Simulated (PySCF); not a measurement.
A series of related molecules

Theory: TDDFT B3LYP/def2-SVPD circular dichroism and optical rotation, one conformer, gas phase (PySCF). Geometry: GFN2-xTB.

Each molecule in one low-energy conformer. The parent is CC[C@@H]1CO[Si@@H](P)O1.

The molecule is flexible and this is one conformer; a measurement averages over conformers.

Q: How does the specific rotation at 589.3 nm (origin-invariant length gauge) change along this series?
- CC[C@@H]1CO[Si@@H](P)O1 (base)
- CC[C@@H]1CO[Si@H](P)O1 (diastereomer)

A: 
```tsv
molecule	[α]589 (deg dm⁻¹ (g/mL)⁻¹)	S1 (eV)	R(S1), velocity form (10⁻⁴⁰ esu² cm²)
CC[C@@H]1CO[Si@@H](P)O1	+77.6	6.12	+2.9
CC[C@@H]1CO[Si@H](P)O1	+51.1	6.11	-1.8
```
The specific rotation at 589.3 nm (origin-invariant length gauge) is lowest for CC[C@@H]1CO[Si@H](P)O1 and highest for CC[C@@H]1CO[Si@@H](P)O1.

Time and hardware: two timed runs behind this (inputs of 19 atoms) took 2 min of wall time each, on one thread of Arm Neoverse V2 or Intel Xeon Platinum 8488C. The hosts were shared with other jobs, which can slow a run.
